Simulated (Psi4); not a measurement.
FLi, charge +1, doublet, at a GFN2-xTB geometry (such geometries of metal compounds can be far from the true shape) (a state made from the parent by changing its charge; the spin is typed, not shown lowest).

Here is a job for Psi4.
```
memory 2 GB

molecule {
1 2
Li   -0.00000000   -0.00000000   -1.65974449
F     0.00000000    0.00000000    0.55324816
}

set {
  basis sto-3g
  reference uks
}

energy('pbe0')
print_variables()
```

Problem. What does this run give for the total energy, <S^2>, nuclear repulsion energy, number of basis functions?

Solution. 
```json
{
 "total_energy": "-105.4193 Eh",
 "<S^2>": "0.751",
 "nuclear_repulsion_energy": "6.4563 Eh",
 "number_of_basis_functions": "10"
}
```

These values belong to the state on which the SCF converged, which isn't shown to be the lowest.
